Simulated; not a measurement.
Species: Mn IV. Configuration: [Ne] 3s1.5 3p6 3d4 4f0.5 (fractional occupations, a model configuration).

Method: scalar-relativistic Kohn-Sham, MS2 meta-GGA, spin-polarised, spherical densities, finite nucleus; open shells are filled with parallel spins first; meta-GGA in the generalised Kohn-Sham scheme; Fermi nuclear charge, rms radius 3.7057 fm; computed with a radial shooting solver on a logarithmic mesh with Libxc functionals.

Energy parts (Ry):
total: -2308.87903
kinetic: 2334.58935
electron-nucleus: -5442.17128
Hartree: 900.62205
exchange-correlation: -101.91914

Orbitals (lengths in bohr, moments of r in powers of bohr; <r^-3> diverges for s and p1/2; r(max) is where P^2 peaks):
orbital,occ.,eigenvalue (Ry),<r^4>,<1/r>,<r^-3>,r(max)
1s up,1,-477.0609,0.00006389,24.94,-,0.03986
1s down,1,-477.0391,0.00006389,24.94,-,0.03986
2s up,1,-58.59856,0.01472,5.320,-,0.2318
2s down,1,-58.46400,0.01454,5.332,-,0.2317
2p up,3,-49.93120,0.01153,5.197,417.0,0.1888
2p down,3,-49.79569,0.01136,5.207,418.7,0.1886
3s up,1,-9.87779,1.005,1.687,-,0.7318
3s down,0.5,-9.38434,1.048,1.669,-,0.7341
3p up,3,-7.43411,1.342,1.560,53.54,0.7461
3p down,3,-6.93710,1.427,1.541,51.99,0.7491
3d up,4,-3.66923,3.062,1.286,5.125,0.7283
3d down,0,-3.17670,3.803,1.251,4.884,0.7367
4f up,0.5,-0.79444,861.6,0.2451,0.02478,4.221

The highest occupied level is 4f up at -10.809 eV. The configuration is held as typed, so some empty levels lie below it. The electron density at the nucleus is 1.322e+04 e/bohr^3 (large components only).

Cost: the run behind this took 0.14 s of wall time on one thread (processor not recorded).
